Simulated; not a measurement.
A set of 12 reactions (atomization), with CCSD(T)/CBS values in kJ/mol:

```tsv
reaction	ΔE
`N#[C][Ge]([F])([F])[Cl]` → C• + Cl• + 2 F• + Ge• + N•	2455.9
`O=C[SiH2][SiH3]` → C• + 6 H• + O• + 2 Si•	3311.1
`[O]B(Cl)Cl`• → B• + 2 Cl• + O•	1414.9
`[NH2][AlH][SiH]([SiH3])Cl` → Al• + Cl• + 7 H• + N• + 2 Si•	3610.9
`O[B](O)[SbH2]` → B• + 4 H• + 2 O• + Sb•	2794.7
`CCOC(F)(F)F` → 3 C• + 3 F• + 5 H• + O•	4821.7
`B1CBO1` → 2 B• + C• + 4 H• + O•	3329.5
`NB(O)F` → B• + F• + 3 H• + N• + O•	2947.1
`OBCCO` → B• + 2 C• + 7 H• + 2 O•	4737.1
`[CH2]1N[CH2][GaH]1` → 2 C• + Ga• + 6 H• + N•	3384.1
`[OH][GeH2][SnH3]` → Ge• + 6 H• + O• + Sn•	2436.4
`[GeH3][SbH2]` → Ge• + 5 H• + Sb•	1653.5
```

Computed with an electronic-structure code on PBE0-D4/def2-TZVP structures; ΔE is electronic, products minus reactants. CBS: MP2 limit from def2 TZ/QZ plus the TZ coupled-cluster correction, frozen cores. This one scheme is used for every species, atoms too. DFT in def2-TZVPP. B3LYP here is the variant with VWN-RPA as its local correlation; programs differ in this. No spin–orbit coupling; open shells (•) take unrestricted orbitals. Spin–orbit coupling would lower the free atoms: a little for Al, B, C, Cl, F, O, Si; clearly for Ga, Ge; strongly for Sn. def2 core potentials past Kr. Bonds to Ga, Ge, Sb, Sn are less sure, by a few kJ/mol each and by 10 to 20 or more in all where they break to atoms, as the def2 sets lack core-valence functions. Scalar relativity is left out up to krypton. Each species was taken in one conformer, which may not be the lowest. Close contacts that the SMILES don't draw, and that count in the energies: Ga···N 2.41 Å in `[CH2]1N[CH2][GaH]1`.

Problem. Give the mean, mean absolute and largest difference (level minus CCSD(T)/CBS, kJ/mol) for: PBE-D4, PBE0-D4, B3LYP-D4, PBE, r2SCAN, B3LYP, HF/def2-TZVPP, MP2/def2-TZVPP, SCS-MP2/def2-TZVPP, CCSD/def2-TZVPP, HF/def2-QZVPP, SCS-MP2/def2-QZVPP, HF/CBS(def2), CCSD/CBS(def2). (Estimate.)

Solution. Computed: 
```csv
level,mean,mean absolute,largest
PBE-D4,60.2,75.9,165.8
PBE0-D4,-7.2,32.1,-76.4
B3LYP-D4,-7.9,15.1,-47.4
PBE,43.8,69.5,146.3
r2SCAN,5.7,21.0,67.3
B3LYP,-34.5,35.0,-74.0
HF/def2-TZVPP,-880.1,880.1,-1407.3
MP2/def2-TZVPP,-27.3,52.5,-108.9
SCS-MP2/def2-TZVPP,-46.2,48.3,-83.5
CCSD/def2-TZVPP,-131.6,131.6,-206.3
HF/def2-QZVPP,-875.5,875.5,-1402.1
SCS-MP2/def2-QZVPP,9.0,21.1,63.0
HF/CBS(def2),-874.8,874.8,-1401.3
CCSD/CBS(def2),-50.0,50.0,-84.1
```

The largest T1 diagnostic in the set is 0.019, for `[O]B(Cl)Cl`• (customary mark 0.045).

CCSD(T)/CBS is a level of theory with its own doubt, and the functionals carry their triple-zeta basis error, so these figures describe this set and don't rank the functionals.

Wall-clock times of runs on species here (4 to 12 atoms): PBE-D4/def2-TZVPP single point (12 runs), 1.1 to 7.5 s each on 2 to 4 threads, plus one NVIDIA H100 GPU for one of the runs; B3LYP-D4/def2-TZVPP single point (12 runs), 1.8 to 6.5 s each on 2 to 4 threads, plus one NVIDIA H100 GPU for one of the runs; PBE0-D4/def2-TZVP relaxation (12 runs), 8.5 s to 2.3 min each on 2 to 4 threads, plus one NVIDIA H100 GPU for one of the runs; PBE0-D4/def2-TZVP vibrational analysis (9 runs), 45 s to 2.3 min each on 2 to 4 threads, plus one NVIDIA H100 GPU for one of the runs. They ran on various AMD EPYC, Arm Neoverse and Intel Xeon processors (where recorded). Some hosts and some GPUs were shared, so the times are rough. The program was a development build.
